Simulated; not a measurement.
Q: Valence configurations of Po. Calculated with a radial shooting solver on a logarithmic mesh with Libxc functionals: scalar-relativistic Kohn-Sham, PBE, spin-unpolarised, spherical densities, finite nucleus; Fermi nuclear charge, rms radius 5.5628 fm. Order these by energy: [Xe] 4f14 5d10 6s1.5 6p4.5; [Xe] 4f13.5 5d9 6s2 6p5.5; [Xe] 4f14 5d9 6s2 6p5; [Xe] 4f14 5d10 6p6; [Xe] 4f12.5 5d10 6s2 6p5.5; [Xe] 4f13 5d10 6s2 6p5; [Xe] 4f14 5d10 6s1 6p5; [Hg] 6p4; [Xe] 4f14 5d9 6s1.5 6p5.5; [Xe] 4f13.5 5d10 6s2 6p4.5.

A: From the lowest, in eV above it: [Hg] 6p4 0.000; [Xe] 4f14 5d10 6s1.5 6p4.5 5.675; [Xe] 4f14 5d10 6s1 6p5 11.433; [Xe] 4f14 5d10 6p6 23.183; [Xe] 4f14 5d9 6s2 6p5 29.358; [Xe] 4f14 5d9 6s1.5 6p5.5 35.488; [Xe] 4f13.5 5d10 6s2 6p4.5 86.209; [Xe] 4f13.5 5d9 6s2 6p5.5 118.27; [Xe] 4f13 5d10 6s2 6p5 177.35; [Xe] 4f12.5 5d10 6s2 6p5.5 273.51. NIST lists [Hg] 6p4 as the ground configuration; this level of theory agrees among the configurations tried. The energies are those of spherical spin-averaged densities, not of single terms.

Cost: 10 timed runs behind this took 0.19 to 0.21 s of wall time each (median 0.2 s), on one thread (processor not recorded).
